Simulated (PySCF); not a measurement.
Level of theory: B3LYP-D3(BJ)/def2-TZVP in PySCF. Gas-phase values, no solvent. B3LYP has the VWN-RPA correlation part, as in Gaussian. Excitations are Tamm–Dancoff values on a coarser integration grid. The basis has no diffuse functions, so Rydberg states are missing or too high.

Reference species (SMILES): `C(S)#N` (neutral, multiplicity 1).

| Property | Value |
|---|---|
| S1–T1 gap (TDA) | 0.43 eV |
| dipole moment | 3.56 D |

Changed species: `CSC#N` (X = methylthio; the reference has X = mercapto).

Problem. Predict the effect on the S1–T1 gap (TDA) and dipole moment.

Solution. the S1–T1 gap (TDA) drops by 0.02 eV, to 0.41 eV; the dipole moment rises by 0.71 D, to 4.27 D.
